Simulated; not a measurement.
Problem. These are the eigenvalues of the occupied orbitals of an atom or ion with whole-number occupations (eV). Method: scalar-relativistic Kohn-Sham, SCAN, spin-unpolarised, spherical densities, finite nucleus; meta-GGA in the generalised Kohn-Sham scheme; Fermi nuclear charge, rms radius of each element as measured or else 0.836 A^(1/3) + 0.57 fm; computed with a radial shooting solver on a logarithmic mesh with Libxc functionals.

1s: -202018.3
2s: -41550.60
2p: -30789.80
3s: -11206.96
3p: -8338.643
3d: -6658.756
4s: -3241.896
4p: -2313.865
4d: -1672.561
4f: -1087.568
5s: -857.9346
5p: -549.2242
5d: -313.4125
6s: -161.5802
5f: -98.9716
6p: -77.7277
6d: -17.3665
7s: -15.6362
7p: -3.3891

Which element is it, and in what charge state? The configuration may be excited.

Solution. Z = 114, flerovium, charge 0: Fl in [Rn] 5f14 6d10 7s2 7p2. The list shows which subshells hold electrons but not how many an open one holds; the 1s level, -7424 hartree, gives Z - s = 121.9 by -(Z - s)^2/2, which with screening and relativity narrows Z to a few neighbours, and the depths of the outer levels then fix element, charge and occupations together.

The calculation behind this took 0.25 s of wall time on one thread (processor not recorded).
